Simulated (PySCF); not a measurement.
PySCF was given this input:
```python
from pyscf import gto, scf, dft

mol = gto.M(
    atom='''
B     0.00000000    0.00000000   -2.79888492
Cl    0.00000000    0.00000000    0.35883140
''',
    basis='sto-3g',
    verbose=4,
)

mf = dft.RKS(mol)
mf.xc = 'camb3lyp'
mf.kernel()
```

**Question.** What does this run give for the number of basis functions, HOMO-LUMO gap, HOMO energy, Mulliken (on the basis functions themselves) charges in atom order, dipole moment, total energy?

**Answer.** 
The number of basis functions comes out as 14, the HOMO-LUMO gap is 4.81 eV and the HOMO energy is -5.19 eV. The Mulliken (on the basis functions themselves) charges in atom order is B1 0.46, Cl2 -0.46, the dipole moment is 6.79 D and the total energy is -479.4006 Eh. The B–Cl bond is stretched here to twice the length from a GFN2-xTB relaxation, which is shorter than the real bond, and the run is held to a closed shell. The charges, dipole moment and gap are therefore not those of BCl at equilibrium, and a broken-symmetry unrestricted solution, which was not tried, may lie lower.
